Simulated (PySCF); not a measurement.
Members of one series of related molecules.

All values: PBE0/pcSseg-1 (PySCF) at GFN2-xTB geometries, gas phase, one conformer each.

Question: Rank by dipole moment, highest first.
A. `[CH3:1][C@@H:2]([SiH3:3])[Si:4]([NH2:5])([NH2:6])[CH2:7][SiH3:8]` with C1–C2–Si4–N5 -59°, C2–Si4–N5–H -54° and 170°, C2–Si4–N6–H 72° and -64°, C2–Si4–C7–Si8 -57°
B. `[CH3:1][C@@H:2]([SiH3:3])[Si@:4]([NH2:5])([OH:6])[CH2:7][SiH3:8]` with C1–C2–Si4–N5 50°, C2–Si4–N5–H -60° and 75°, C2–Si4–O6–H 173°, C2–Si4–C7–Si8 -55°
C. `[CH3:1][C@@H:2]([SiH3:3])[Si@@:4]([NH2:5])([CH:6]=[O:7])[CH2:8][SiH3:9]` with C1–C2–Si4–N5 -60°, C2–Si4–N5–H 96° and -50°, C2–Si4–C6–O7 -109°, C2–Si4–C8–Si9 -171°
D. `[CH3:1][C@@H:2]([SiH3:3])[Si@@:4]([CH3:5])([NH2:6])[CH2:7][SiH3:8]` with C1–C2–Si4–C5 179°, C2–Si4–N6–H -71° and 67°, C2–Si4–C7–Si8 53°
E. `[CH3:1][C@@H:2]([SiH3:3])[Si@@:4]([NH2:5])([PH2:6])[CH2:7][SiH3:8]` with C1–C2–Si4–N5 -69°, C2–Si4–N5–H -171° and 51°, C2–Si4–P6–H 169° and -99°, C2–Si4–C7–Si8 -56°
F. `[CH3:1][C@@H:2]([SiH3:3])[Si@@H:4]([NH2:5])[CH2:6][SiH3:7]` with C1–C2–Si4–N5 62°, C2–Si4–N5–H -53° and 169°, C2–Si4–C6–Si7 -55°

Answer: C (2.42 D), E (2.07 D), B (1.87 D), F (1.70 D), D (1.10 D), A (0.86 D).

Question: Rank by the highest Hirshfeld charge on any atom, lowest value first.
A. `C[C@@H]([SiH3])[Si@@](N)(P)C[SiH3]`
B. `C[C@@H]([SiH3])[Si@@](N)(C=O)C[SiH3]`
C. `[Si@@](N)(O)(C[SiH3])[C@@H](C)[SiH3]`
D. `[SiH3][C@@H]([Si@H](C[SiH3])N)C`
E. `C[C@@H]([SiH3])[Si@@](C)(N)C[SiH3]`
F. `C[C@@H]([SiH3])[Si](N)(N)C[SiH3]`

Answer: A (+0.364 e), D (+0.381 e), B (+0.406 e), E (+0.418 e), F (+0.432 e), C (+0.452 e).

Question: Rank by LUMO energy, lowest first.
A. `[SiH3][C@@H]([Si@H](C[SiH3])N)C`
B. `C[C@@H]([SiH3])[Si@@](N)(S)C[SiH3]`
C. `C[C@@H]([SiH3])[Si@@](N)(C=O)C[SiH3]`
D. `C[C@@H]([SiH3])[Si@](N)(C#N)C[SiH3]`
E. `C[C@@H]([SiH3])[Si@@](C)(N)C[SiH3]`

Answer: C (-1.34 eV), D (-0.22 eV), B (0.37 eV), E (0.55 eV), A (0.69 eV).

All values together:

```
                              SMILES                   change     formula  μ (D)  HOMO (eV)  LUMO (eV)  lowest IAO charge (e)  highest IAO charge (e)  lowest Hirshfeld charge (e)  highest Hirshfeld charge (e)
    C[C@@H]([SiH3])[Si@@H](N)C[SiH3]                   parent   C3H15NSi3   1.70      -7.24       0.69             -0.844 (N)             +1.033 (Si)                   -0.314 (N)                   +0.381 (Si)
 C[C@@H]([SiH3])[Si@](N)(C#N)C[SiH3]   H on Si replaced by CN  C4H14N2Si3   3.90      -8.04      -0.22           -0.831 (N/C)             +1.144 (Si)                   -0.305 (N)                   +0.439 (Si)
  C[C@@H]([SiH3])[Si@@](N)(S)C[SiH3]   H on Si replaced by SH  C3H15NSSi3   0.91      -7.08       0.37             -0.837 (C)             +1.085 (Si)                   -0.307 (N)                   +0.391 (Si)
  C[C@@H]([SiH3])[Si@@](C)(N)C[SiH3]  H on Si replaced by CH3   C4H17NSi3   1.10      -7.07       0.55             -0.840 (N)             +1.163 (Si)                   -0.318 (N)                   +0.418 (Si)
    C[C@@H]([SiH3])[Si](N)(N)C[SiH3]  H on Si replaced by NH2  C3H16N2Si3   0.86      -7.07       0.55             -0.856 (C)             +1.250 (Si)                   -0.318 (N)                   +0.432 (Si)
C[C@@H]([SiH3])[Si@@](N)(C=O)C[SiH3]  H on Si replaced by CHO  C4H15NOSi3   2.42      -6.75      -1.34             -0.844 (N)             +1.107 (Si)                   -0.309 (N)                   +0.406 (Si)
  C[C@@H]([SiH3])[Si@@](N)(P)C[SiH3]  H on Si replaced by PH2  C3H16NPSi3   2.07      -6.67       0.44             -0.833 (N)             +0.991 (Si)                   -0.312 (N)                   +0.364 (Si)
   C[C@@H]([SiH3])[Si@](N)(O)C[SiH3]   H on Si replaced by OH  C3H15NOSi3   1.87      -7.22       0.52             -0.861 (C)             +1.340 (Si)                   -0.323 (N)                   +0.452 (Si)
```

Conformers: `[CH3:1][C@@H:2]([SiH3:3])[Si@@H:4]([NH2:5])[CH2:6][SiH3:7]` with C1–C2–Si4–N5 62°, C2–Si4–N5–H -53° and 169°, C2–Si4–C6–Si7 -55°; `[CH3:1][C@@H:2]([SiH3:3])[Si@:4]([NH2:5])([C:6]#[N:7])[CH2:8][SiH3:9]` with C1–C2–Si4–N5 -67°, C2–Si4–N5–H 171° and -48°, C2–Si4–C8–Si9 52°; `[CH3:1][C@@H:2]([SiH3:3])[Si@@:4]([NH2:5])([SH:6])[CH2:7][SiH3:8]` with C1–C2–Si4–N5 -63°, C2–Si4–N5–H -171° and 54°, C2–Si4–S6–H 62°, C2–Si4–C7–Si8 -53°; `[CH3:1][C@@H:2]([SiH3:3])[Si@@:4]([CH3:5])([NH2:6])[CH2:7][SiH3:8]` with C1–C2–Si4–C5 179°, C2–Si4–N6–H -71° and 67°, C2–Si4–C7–Si8 53°; `[CH3:1][C@@H:2]([SiH3:3])[Si:4]([NH2:5])([NH2:6])[CH2:7][SiH3:8]` with C1–C2–Si4–N5 -59°, C2–Si4–N5–H -54° and 170°, C2–Si4–N6–H 72° and -64°, C2–Si4–C7–Si8 -57°; `[CH3:1][C@@H:2]([SiH3:3])[Si@@:4]([NH2:5])([CH:6]=[O:7])[CH2:8][SiH3:9]` with C1–C2–Si4–N5 -60°, C2–Si4–N5–H 96° and -50°, C2–Si4–C6–O7 -109°, C2–Si4–C8–Si9 -171°; `[CH3:1][C@@H:2]([SiH3:3])[Si@@:4]([NH2:5])([PH2:6])[CH2:7][SiH3:8]` with C1–C2–Si4–N5 -69°, C2–Si4–N5–H -171° and 51°, C2–Si4–P6–H 169° and -99°, C2–Si4–C7–Si8 -56°; `[CH3:1][C@@H:2]([SiH3:3])[Si@:4]([NH2:5])([OH:6])[CH2:7][SiH3:8]` with C1–C2–Si4–N5 50°, C2–Si4–N5–H -60° and 75°, C2–Si4–O6–H 173°, C2–Si4–C7–Si8 -55°.

Question: Give the shifts from the parent, `C[C@@H]([SiH3])[Si@@H](N)C[SiH3]`.

Answer: 
| SMILES | change in μ (D) | change in HOMO (eV) | change in LUMO (eV) |
| --- | --- | --- | --- |
| C[C@@H]([SiH3])[Si@](N)(C#N)C[SiH3] | +2.20 | -0.80 | -0.91 |
| C[C@@H]([SiH3])[Si@@](N)(S)C[SiH3] | -0.79 | +0.16 | -0.32 |
| C[C@@H]([SiH3])[Si@@](C)(N)C[SiH3] | -0.60 | +0.17 | -0.14 |
| C[C@@H]([SiH3])[Si](N)(N)C[SiH3] | -0.84 | +0.17 | -0.14 |
| C[C@@H]([SiH3])[Si@@](N)(C=O)C[SiH3] | +0.72 | +0.49 | -2.03 |
| C[C@@H]([SiH3])[Si@@](N)(P)C[SiH3] | +0.37 | +0.57 | -0.25 |
| C[C@@H]([SiH3])[Si@](N)(O)C[SiH3] | +0.17 | +0.02 | -0.17 |

Run times: 8 timed runs behind this (PBE0/pcSseg-1 NMR shielding; inputs of 22 to 25 atoms) took 57 s to 1.8 min of wall time each (median 74 s), on one thread of Arm Neoverse N1 or Arm Neoverse V1. The hosts were shared with other jobs, which can slow a run.
